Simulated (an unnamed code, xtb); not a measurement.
PBE against PBE0 for C2H6OSi2 (SMILES C1=C[SiH2][SiH2]O1), multiplicity 1. Each level is taken at its own relaxed geometries (xtb for GFN2-xTB; the unnamed code for the rest; where no basis is named, def2-TZVP; DFT functionals carry a dispersion term only where D3 is named).

The structure compared is the lowest at PBE0 among those that both levels reach and that pass the checks made (modes over 15 cm⁻¹, clear bonding, no singlet with degenerate open orbitals and, where defined, T1 under 0.022 for singlets or 0.03 for open shells and <S²> within 0.1 of the pure value). Its geometry at PBE0:

```xyz
11

C     -1.5156     0.0899    -0.1388
C     -0.8325    -1.0425    -0.3588
Si     1.0074    -0.9378    -0.1350
Si     0.7162     1.3138     0.4165
O     -0.9674     1.2706     0.2253
H     -2.5965     0.1633    -0.2354
H     -1.3968    -1.9217    -0.6465
H      1.7902    -1.2065    -1.3715
H      1.5422    -1.8067     0.9481
H      1.0020     1.7381     1.8105
H      1.2507     2.3398    -0.5145
```
Charge 0, spin multiplicity 1.

```csv
quantity,GFN2-xTB,PBE,PBE0,PBE − PBE0
mean C–C bond (Å),1.332,1.352,1.341,+0.011
mean C–H bond (Å),1.081,1.093,1.086,+0.008
mean C–Si bond (Å),1.881,1.865,1.856,+0.009
mean O–C bond (Å),1.344,1.365,1.352,+0.014
mean O–Si bond (Å),1.662,1.718,1.695,+0.023
mean Si–H bond (Å),1.465,1.496,1.486,+0.010
mean Si–Si bond (Å),2.307,2.346,2.336,+0.010
highest mode (cm⁻¹),3100,3121,3208,-87
harmonic zero-point energy (kcal/mol),42.95,43.37,44.98,-1.61
```

The ab initio and DFT runs are restricted. Only some starts were tried; other isomers or loose complexes may lie lower. Modes are matched by rank, not by symmetry. 

PBE0 is itself an approximate functional, so these are differences between two approximations. Differences are taken before rounding.
Bonds are judged by distance (1.2 times the sum of covalent radii, 1.32 for bridging hydrogen, 1.5 where pieces are held stiffly; atoms across a flat four-ring of two O, N, S or halogen bridges, and doubly bridged s-block atoms, are not joined).
